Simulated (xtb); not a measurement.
xtb input (GFN1-xTB):

```bash
xtb mol.xyz --gfn 1 --opt tight --chrg 0 --uhf 0
```
mol.xyz:
```
3

Cd     0.00000000     0.00000000     0.00000000
I     -0.00000000    -0.00000000    -2.61217278
I      0.00000000     0.00000000     2.61217278
```

Output:

```
           -------------------------------------------------
          |                Calculation Setup                |
           -------------------------------------------------

           -------------------------------------------------
          |                 G F N 1 - x T B                 |
           -------------------------------------------------

        Reference                      10.1021/acs.jctc.7b00118
      * Hamiltonian:
        H0-scaling (s, p, d)           1.850000    2.250000    2.000000
        zeta-weighting                 0.000000
      * Dispersion:
        s8                             2.400000
        a1                             0.630000
        a2                             5.000000
        s9                             0.000000
      * Repulsion:
        kExp                           1.500000
        rExp                           1.000000
      * Coulomb:
        alpha                          2.000000
        third order                    atomic
        anisotropic                    false
      * Halogen bond correction:
        rad-scale                      1.300000
        damping                        0.440000

          ...................................................
          :                      SETUP                      :
          :.................................................:
          :  # basis functions                  24          :
          :  # atomic orbitals                  22          :
          :  # shells                            8          :
          :  # electrons                        16          :
          :  # halogen bonds                     0          :
          :  max. iterations                   250          :
          :  Hamiltonian                  GFN1-xTB          :
          :  restarted?                      false          :
          :  GBSA solvation                  false          :
          :  PC potential                    false          :
          :  electronic temp.          300.0000000     K    :
          :  accuracy                    1.0000000          :
          :  -> integral cutoff          0.2500000E+02      :
          :  -> integral neglect         0.1000000E-07      :
          :  -> SCF convergence          0.1000000E-05 Eh   :
          :  -> wf. convergence          0.2000000E-04 e    :
          :  Broyden damping             0.4000000          :
          :  net charge                          0          :
          :  unpaired electrons                  0          :
          ...................................................

 iter      E             dE          RMSdq      gap      omega  full diag
   1     -8.7688542 -0.876885E+01  0.703E+00    3.75       0.0  T
   2     -8.8415400 -0.726858E-01  0.256E+00    4.56       1.0  T
   3     -8.8462678 -0.472785E-02  0.127E+00    4.40       1.0  T
   4     -8.8461790  0.888565E-04  0.312E-01    4.33       1.0  T
   5     -8.8463808 -0.201781E-03  0.111E-02    4.37       5.2  T
   6     -8.8463810 -0.231161E-06  0.207E-03    4.37      27.9  T
   7     -8.8463810 -0.651410E-08  0.588E-04    4.37      98.1  T
[...]
 classical contributions        ...        0 min,  0.000 sec (  0.223%)
 integral evaluation            ...        0 min,  0.002 sec ( 38.805%)
 iterations                     ...        0 min,  0.000 sec ( 12.080%)
 molecular gradient             ...        0 min,  0.002 sec ( 43.455%)
 printout                       ...        0 min,  0.000 sec (  2.676%)

         :::::::::::::::::::::::::::::::::::::::::::::::::::::
         ::                     SUMMARY                     ::
         :::::::::::::::::::::::::::::::::::::::::::::::::::::
         :: total energy              -8.827076652724 Eh    ::
         :: gradient norm              0.000000067944 Eh/a0 ::
         :: HOMO-LUMO gap              4.201595484509 eV    ::
         ::.................................................::
         :: SCC energy                -8.843382098673 Eh    ::
         :: -> electrostatic           0.005207289264 Eh    ::
         :: repulsion energy           0.017619624321 Eh    ::
         :: dispersion energy         -0.001314178372 Eh    ::
         :: halogen bond corr.         0.000000000000 Eh    ::
         :: add. restraining           0.000000000000 Eh    ::
         :: total charge               0.000000000000 e     ::
         :::::::::::::::::::::::::::::::::::::::::::::::::::::

           -------------------------------------------------
          |                Property Printout                |
           -------------------------------------------------

    * Orbital Energies and Occupations

         #    Occupation            Energy/Eh            Energy/eV
      -------------------------------------------------------------
         1        2.0000           -0.8438552             -22.9625
         2        2.0000           -0.8436032             -22.9556
         3        2.0000           -0.5016477             -13.6505
         4        2.0000           -0.4025465             -10.9538
         5        2.0000           -0.4025465             -10.9538
         6        2.0000           -0.3981685             -10.8347
         7        2.0000           -0.3887485             -10.5784
         8        2.0000           -0.3887485             -10.5784 (HOMO)
         9                         -0.2343427              -6.3768 (LUMO)
        10                         -0.1102624              -3.0004
        11                         -0.1102624              -3.0004
        12                         -0.0411084              -1.1186
        13                         -0.0411084              -1.1186
        14                         -0.0408894              -1.1127
        15                         -0.0408894              -1.1127
        16                         -0.0398109              -1.0833
        17                         -0.0398109              -1.0833
        18                         -0.0371775              -1.0117
        19                          0.0689203               1.8754
       ...                                ...                  ...
        22                          0.5126321              13.9494
      -------------------------------------------------------------
                  HL-Gap            0.1544058 Eh            4.2016 eV
             Fermi-level           -0.3115456 Eh           -8.4776 eV

  Mulliken/CM5 charges         n(s)   n(p)   n(d)
     1Cd    0.24612  0.30558   1.185  0.569  0.000
     2I    -0.12306 -0.15279   1.989  5.140 -0.005
     3I    -0.12306 -0.15279   1.989  5.140 -0.005

Wiberg/Mayer (AO) data.
largest (>0.10) Wiberg bond orders for each atom

 ---------------------------------------------------------------------------
     #   Z sym  total        # sym  WBO       # sym  WBO       # sym  WBO
 ---------------------------------------------------------------------------
     1  48 Cd   1.993 --     2 I    0.997     3 I    0.997
     2  53 I    1.291 --     1 Cd   0.997     3 I    0.294
     3  53 I    1.291 --     1 Cd   0.997     2 I    0.294
 ---------------------------------------------------------------------------

Topologies differ in total number of bonds
Writing topology from bond orders to xtbtopo.mol

 dipole moment from electron density (au)
     X       Y       Z
   0.0000  -0.0000  -0.0000  total (Debye):    0.000

           -------------------------------------------------
Note: The following floating-point exceptions are signalling: IEEE_UNDERFLOW_FLAG IEEE_DENORMAL
normal termination of xtb
          |                Geometry Summary                 |
           -------------------------------------------------

      molecular mass/u    :      366.2205016
   center of mass at/Å    :       -0.0000000       0.0000000       0.0000000
  moments of inertia/u·Å² :        0.2298614E-25   0.1766594E+04   0.1766594E+04
rotational constants/cm⁻¹ :        0.7333824E+27   0.9542446E-02   0.9542446E-02

 * 2 selected distances

     #   Z          #   Z                                           value/Å
     1  48 Cd       2  53 I                                       2.6382440 (min)
     1  48 Cd       3  53 I                                       2.6382440 (max)

 * 1 distinct bonds (by element types)

   Z      Z             #   av. dist./Å        max./Å        min./Å
  48 Cd  53 I           2     2.6382440     2.6382440     2.6382440

optimized geometry written to: xtbopt.xyz

           -------------------------------------------------
          | TOTAL ENERGY               -8.827076652724 Eh   |
          | GRADIENT NORM               0.000000067944 Eh/α |
          | HOMO-LUMO GAP               4.201595484509 eV   |
           -------------------------------------------------

------------------------------------------------------------------------
------------------------------------------------------------------------
 total:
 SCF:
 ANC optimizer:
```
